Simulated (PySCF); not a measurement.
Ac(84+) (actinium, charge +84) across methods

[He] 2s2 2p1, 2P determinant. Computed with PySCF 2.14 in an even-tempered Gaussian basis (18 s from 70 bohr⁻², ratio 2.2; 13 p from 91 bohr⁻², ratio 2.2; 5 d from 330 bohr⁻², ratio 2.4; 5 f from 500 bohr⁻², ratio 2.4; 4 g from 750 bohr⁻², ratio 2.4), with scalar relativity by spin-free X2C-1e.

```csv
method,E (hartree),mean ε 2s α (eV),mean ε 2s β (eV),mean ε 2p α (eV),Σ⟨r²⟩ (bohr²),⟨S²⟩
BP86,-12115.46,-29352.2,-29308.3,-26505.9,0.01173,0.750
PBE0,-12113.50,-29398.3,-29344.2,-26554.1,0.01174,0.750
PBE,-12114.14,-29349.0,-29304.3,-26502.2,0.01174,0.750
M06-L,-12112.59,-29361.7,-29315.4,-26523.3,0.01173,0.750
LDA,-12101.06,-29327.9,-29280.6,-26482.8,0.01175,0.750
r2SCAN,-12113.06,-29365.2,-29314.7,-26526.0,0.01173,0.750
UHF,-12111.46162,-29544.8,-29462.2,-26709.2,0.01173,0.750
```

Spin-orbit coupling, absent here, splits the open shell strongly.
